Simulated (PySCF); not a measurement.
**Substituent chemical shifts**

Parent skeleton `[CH2:1]=[CH:2][CH:3]=[CH:4][CH3:5]`; one hydrogen on atom 1 is replaced by X. Hydrogens on one atom are averaged.

PySCF calculation with geometry: GFN2-xTB and GIAO PBE0/pcSseg-1 shieldings; no relativistic terms, one computed conformer, isolated molecule, equivalent nuclei averaged.

Scale: TMS for ¹³C, ¹H (reference shieldings calculated alike).

Parent (X = H): C1 121.4, C2 145.7, C3 140.3, C4 139.2, C5 22.5, H(C1) 5.30, H(C2) 6.53, H(C3) 6.35, H(C4) 5.97 ppm. Effects are Δδ = δ(X) − δ(H), positive for deshielding.

Question: Order these by the shift of C3, most shielded first.
A. X = C(S)CH3
B. X = OC2H5
C. X = OCOCH3
D. X = CH=NMe

Answer: D (-10.9 ppm), C (-8.8 ppm), B (-5.6 ppm), A (-1.6 ppm).

Question: Order these by the shift of C4, most shielded first.
A. X = OC2H5
B. X = C(S)CH3
C. X = OCOCH3
D. X = CH2F
E. X = CH=NMe

Answer: A (-8.6 ppm), D (-3.5 ppm), C (-1.7 ppm), E (+3.9 ppm), B (+25.6 ppm).

Question: Order these by the shift of H(C1), most shielded first.
A. X = C(S)CH3
B. X = Cl
C. X = CH2F
D. X = OCOCH3
E. X = CH=NMe

Answer: C (+0.34 ppm), B (+0.62 ppm), E (+0.75 ppm), A (+1.50 ppm), D (+2.23 ppm).

Timing: 7 timed runs behind this (PBE0/pcSseg-1 NMR shielding; inputs of 13 to 20 atoms) took 10 s to 1.8 min of wall time each (median 36 s), on one thread of Arm Neoverse V1 or Intel Xeon at 2.5 GHz (where recorded). Some hosts were shared with other jobs.
